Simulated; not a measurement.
Computed with an electronic-structure code on PBE0-D4/def2-TZVP structures; ΔE is electronic, products minus reactants. CBS: MP2 limit from def2 TZ/QZ plus the TZ coupled-cluster correction, frozen cores. This one scheme is used for every species. DFT in def2-TZVPP. B3LYP here is the variant with VWN-RPA as its local correlation; programs differ in this. HSE06 is defined as in plane-wave codes. For Ga outer-core shells are correlated without core-valence functions, which leaves a few kJ/mol of doubt a bond. Scalar relativity is left out up to krypton. Each species was taken in one conformer, which may not be the lowest.

`[SiH3][CH2][GaH2]` + `OCC(F)(F)F` → `FC(F)(F)C[O][GaH2]` + `C[SiH3]`  (ligand exchange at a Ga–C bond)

```csv
level,ΔE (kJ/mol)
PBE-D4,-72.7
B3LYP,-80.6
HSE06,-69.2
HF/def2-QZVPP,-84.8
```

(1) What does CCSD(T)/CBS give? (Estimate.)

Largest T1 diagnostic among the species: 0.014.

Results:

(1) The program gave: -72.2 kJ/mol. The listed levels differ from it by -0.5, -8.4, 3.0, -12.6 kJ/mol.

From r2SCAN to r2SCAN0 (25 % exact exchange), in def2-TZVPP and without D4, ΔE moves by +4.1 kJ/mol. At CCSD(T), def2-SVP lies −18.6 kJ/mol from the extrapolated value and def2-TZVPP −3.9 kJ/mol.

CCSD(T)/CBS has its own doubt, a few kJ/mol and more with outer-core shells, so smaller differences from it don't rank the levels.

Wall times of runs on species here (8 to 11 atoms): PBE-D4/def2-TZVPP single point (4 runs), 0.75 to 4 s each; PBE0-D4/def2-TZVP vibrational analysis (4 runs), 18 s to 4.6 min each. They ran on 2 to 4 threads of various AMD EPYC and Arm Neoverse processors. The hosts were shared, so the times are rough. The program was a development build.
